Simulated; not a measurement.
A nudged elastic band was laid between two geometries of AlFH4OSi (8 atoms, charge 0, multiplicity 1).

The calculation used RKS B3LYP-D4/6-31G*.

| Quantity | Value |
| --- | --- |
| movable images | 5 |
| climbing image | yes |
| spring | 5.0 eV/Å² |
| optimiser | quadratic models (default) |
| start path | through a guess of the saddle point |
| force threshold | 0.05 eV/Å |
| iteration limit | 60 |
| end points | relaxed |

Initial state:

```xyz
8
Properties=species:S:1:pos:R:3
Al 0.325 -0.058 0.309
H 0.781 0.135 1.796
F 1.354 0.383 -0.907
O -1.188 -0.702 -0.076
Si -2.575 -1.291 -0.736
H -3.005 -2.513 -0.005
H -3.656 -0.272 -0.642
H -2.378 -1.642 -2.169
```

Final state:

```xyz
8
Properties=species:S:1:pos:R:3
Al -0.550 0.995 0.712
H 1.971 -0.263 0.559
F 1.214 -0.687 0.196
O -1.710 -0.046 -0.031
Si -2.599 -1.207 -0.783
H -2.538 -2.497 -0.039
H -4.030 -0.800 -0.879
H -2.100 -1.456 -2.166
```

Question: Which bonds break or form, and what moves?

Answer: Bonds broken: Al1–H2, Al1–F3. Bonds formed: H2–F3. AlFH4OSi becomes AlH3OSi + FH.

Question: What energy profile does the band end with?

Answer: The forces met the threshold. The highest image is number 3 of 0 to 6, 3.20 eV above the first end and 0.68 eV above the last; the last end lies 2.51 eV above the first. Neighbouring images differ by up to 2.6 eV, so the band resolves the path poorly. A vibrational analysis at the climbing image gives one clearly imaginary mode, 1240i cm⁻¹, and a faint second one (13i cm⁻¹) that may be numerical noise or a soft torsion: probably a first-order saddle point. The orbitals stay closed-shell, which can raise the energy where a bond breaks towards radicals; this wasn't checked here.

```tsv
image	path coordinate (Å)	energy (eV)	Al1–H2 (Å)	Al1–F3 (Å)	H2–F3 (Å)
0	0.00	0.00	1.57	1.65	2.77
1	0.97	0.01	1.57	1.65	2.78
2	1.94	0.59	1.56	1.65	2.27
3	2.91	3.20	1.75	1.86	1.24
4	3.54	2.56	2.39	2.36	0.95
5	4.18	2.52	2.74	2.47	0.94
6	4.82	2.51	2.82	2.49	0.94
```

Question: What is the geometry of the highest image?

Answer: 
```xyz
8
Properties=species:S:1:pos:R:3
Al -0.122 0.330 0.598
H 1.586 0.560 0.897
F 1.521 -0.337 0.045
O -1.436 -0.436 -0.164
Si -2.679 -1.313 -0.802
H -2.874 -2.571 -0.031
H -3.942 -0.529 -0.753
H -2.395 -1.664 -2.219
```

Time of the run: 4.9 min on 1 thread of Arm Neoverse V1, with other jobs on the host, peak memory 0.17 GiB.
